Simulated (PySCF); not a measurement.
Match the calculated data to a structure.

All candidates are C3H11FSi2.

* 13C NMR: chemical shifts (computed TMS as zero) by class: 87.8 (1 C), 14.5 (1 C), -13.2 (1 C) ppm [GIAO CAM-B3LYP/pcSseg-1]
* Dipole: 1.76 D [B3LYP/def2-SVPD]
* NMR, other nuclei: isotropic shieldings of nuclei other than C and H, by class: 423 (1 F), 382 (1 Si), 411 (1 Si) ppm [GIAO CAM-B3LYP/pcSseg-1]
* Rotational structure: rotational constants A, B, C: 4.393, 1.027, 1.003 GHz [PBE0-D3(BJ)/def2-SVP]
* Polarisability: 95.1 au [B3LYP/def2-SVPD]
* UV, strongest line: among the 10 lowest singlet transitions: S3 at 7.44 eV (167 nm, f = 0.137) [TDDFT B3LYP/def2-SVPD]
* Triplet: lowest triplet excitation (Tamm–Dancoff): 6.67 eV [TDA B3LYP/def2-SVPD]
* XPS: Si2p3/2 106.5, Si2p3/2 106.6, C1s 290.3, C1s 290.5, C1s 292.3, F1s 691.9, Si1s 1846.2, Si1s 1846.4 eV [ΔSCF SCAN, pcX-2 on the ionised atom, pcseg-1 elsewhere, spin-free X2C, 2p3/2 from a spin–orbit splitting computed afterwards within the 2p shell]

Gas-phase values; electronic properties from PySCF, density fitting. Levels stand in brackets. Geometry: PBE0-D3(BJ)/def2-SVP, one conformer, isolated molecule. Each NMR value is the plain mean over a class of atoms that symmetry, rotation or inversion makes alike.

Question: Which candidate is it?
A. `FC[SiH2]CC[SiH3]`
B. `FC[C@@H]([SiH3])C[SiH3]`
C. `C[SiH2][C@H](F)C[SiH3]`

Answer: C. It is `C[SiH2][C@H](F)C[SiH3]`. Numbering: `[CH3:1][SiH2:2][C@H:3]([F:4])[CH2:5][SiH3:6]`. Its formula, C3H11FSi2, gives 0 degrees of unsaturation, so no ring and no π bond. 3 carbons fall into 3 classes; from least to most shielded: sp3 C–F carbon [C3] (87.8 ppm), sp3 carbon bound to silicon [C5] (14.5 ppm), Si-methyl carbon [C1] (-13.2 ppm). The other shieldings belong to: 423 ppm, alkyl fluorine [F4]; 382 ppm, SiH2 silicon [Si2]; 411 ppm, SiH3 silicon [Si6]. The core levels belong to: Si2p3/2 106.5 eV, SiH2 silicon [Si2]; Si2p3/2 106.6 eV, SiH3 silicon [Si6]; C1s 290.3 eV, Si-methyl carbon [C1]; C1s 290.5 eV, sp3 carbon bound to silicon [C5]; C1s 292.3 eV, sp3 C–F carbon [C3]; F1s 691.9 eV, alkyl fluorine [F4]; Si1s 1846.2 eV, SiH2 silicon [Si2]; Si1s 1846.4 eV, SiH3 silicon [Si6]. The optimised geometry has point group C1 and is an asymmetric top.

The others, at the same levels:
- `FC[C@@H]([SiH3])C[SiH3]` fails: its computed 13C shifts are 88.7 (1 C), 23.9 (1 C), 10.2 (1 C) ppm, core binding energies are Si2p3/2 106.4, Si2p3/2 106.8, C1s 290.4, C1s 290.6, C1s 293.1, F1s 692.2, Si1s 1846.1, Si1s 1846.6 eV and strongest line among the 10 lowest singlet transitions is S3 at 7.76 eV (160 nm, f = 0.214) (against S3 at 7.44 eV).
- `FC[SiH2]CC[SiH3]` fails: its computed 13C shifts are 77.1 (1 C), 4.7 (1 C), 3.4 (1 C) ppm, core binding energies are Si2p3/2 106.5, Si2p3/2 106.5, C1s 290.3, C1s 290.4, C1s 292.4, F1s 692.3, Si1s 1846.2, Si1s 1846.3 eV and strongest line among the 10 lowest singlet transitions is S8 at 8.06 eV (154 nm, f = 0.119) (against S3 at 7.44 eV).

Each candidate is one conformer, not necessarily the lowest. Dipoles, sizes and rotational constants follow the conformer. The torsions of the flexible species, by atom-mapped SMILES:
- `[CH3:1][SiH2:2][C@H:3]([F:4])[CH2:5][SiH3:6]`: C1–Si2–C3–F4 57°, Si2–C3–C5–Si6 165°
- `[F:1][CH2:2][C@@H:3]([SiH3:4])[CH2:5][SiH3:6]`: F1–C2–C3–Si4 172°, C2–C3–C5–Si6 58°
- `[F:1][CH2:2][SiH2:3][CH2:4][CH2:5][SiH3:6]`: F1–C2–Si3–C4 -55°, C2–Si3–C4–C5 176°, Si3–C4–C5–Si6 -179°

Time and hardware: 10 timed runs behind this (inputs of 17 atoms) needed 25 s to 4 min of wall time each (median 92 s), on one thread (processor not recorded). Among them: CAM-B3LYP/pcSseg-1 NMR shielding (3 runs), 25 to 30 s each; PBE0-D3(BJ)/def2-SVP geometry optimisation, 88 s; TDDFT B3LYP/def2-SVPD (3 runs), 1.7 to 4 min each. The times give a sense of scale, and aren't a controlled comparison.
